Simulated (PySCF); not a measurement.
Point-charge models of Cu(CO)Cl (`[O+]#[C-]->[Cu][Cl]`) against its computed dipole.

Coordinates (PBE0-D3(BJ)/def2-SVP, Å) and charges (e) from the PBE0/pcSseg-1 (pcSseg-2 on Cu) density (PySCF):

```json
{"atom": "Cu1", "x": "-0.008", "y": "0.007", "z": "-0.667", "Mulliken": "+0.2509", "IAO": "+0.6938", "Hirshfeld": "+0.2870", "ESP-fitted": "+0.2199"}
{"atom": "C2", "x": "0.004", "y": "0.000", "z": "1.145", "Mulliken": "+0.3008", "IAO": "+0.1402", "Hirshfeld": "+0.1396", "ESP-fitted": "+0.3123"}
{"atom": "O3", "x": "0.018", "y": "-0.010", "z": "2.274", "Mulliken": "-0.1358", "IAO": "-0.1510", "Hirshfeld": "-0.0442", "ESP-fitted": "-0.1264"}
{"atom": "Cl4", "x": "-0.014", "y": "0.002", "z": "-2.752", "Mulliken": "-0.4159", "IAO": "-0.6830", "Hirshfeld": "-0.3824", "ESP-fitted": "-0.4058"}
```

**Question.** Compute μ = Σ q r for each scheme (1 e·Å = 4.803 D) and compare with the dipole of the full density.

**Answer.** The full density gives (0.02, 0.01, 4.92) D, 4.92 D in size; dipole vectors point from the negative to the positive end.

| scheme | μx | μy | μz | size (D) | share of the full size (%) | angle to the full dipole (°) |
| --- | --- | --- | --- | --- | --- | --- |
| Mulliken | 0.01 | 0.01 | 4.86 | 4.86 | 99 | 0 |
| IAO | 0.01 | 0.02 | 5.93 | 5.93 | 120 | 0 |
| Hirshfeld | 0.01 | 0.01 | 4.42 | 4.42 | 90 | 0 |
| ESP-fitted | 0.02 | 0.01 | 5.00 | 5.00 | 102 | 0 |

**Question.** Which set comes closest?

**Answer.** Length of the difference vector: Mulliken 0.05 D, ESP-fitted 0.08 D, Hirshfeld 0.50 D, IAO 1.01 D. Closest: Mulliken. The schemes that divide the density aren't constrained to reproduce the dipole.

**Question.** What is left for the Hirshfeld atoms' own dipoles?

**Answer.** The shares of the density sum to the whole, so what Σ q r misses lies in dipoles about the nuclei. The atomic dipoles sum to (0.02, 0.01, 4.92) − (0.01, 0.01, 4.42) = (0.01, 0.00, 0.50) D, 0.50 D in size.

**Question.** With the origin at the mean of the coordinates, (0.000, 0.000, 0.000) Å, which are the largest single terms, by size, of the Mulliken dipole along the direction of the full one?

**Answer.** Cl4 +5.50, C2 +1.65, O3 -1.48, Cu1 -0.80 D; all 4 atoms together +4.86 D. The single terms depend on the origin, their sum doesn't.

**Question.** Give the size of the full dipole in other units.

**Answer.** 4.92 D = 1.935 au = 1.024 e·Å = 16.41 × 10⁻³⁰ C·m.

Geometry: PBE0-D3(BJ)/def2-SVP; no solvent, vibrations or thermal averaging.

Run time: the PBE0/pcSseg-1 Cu:pcSseg-2 NMR shielding run behind this (4 atoms in its input) took 8.2 s (wall time) on one thread (processor not recorded).
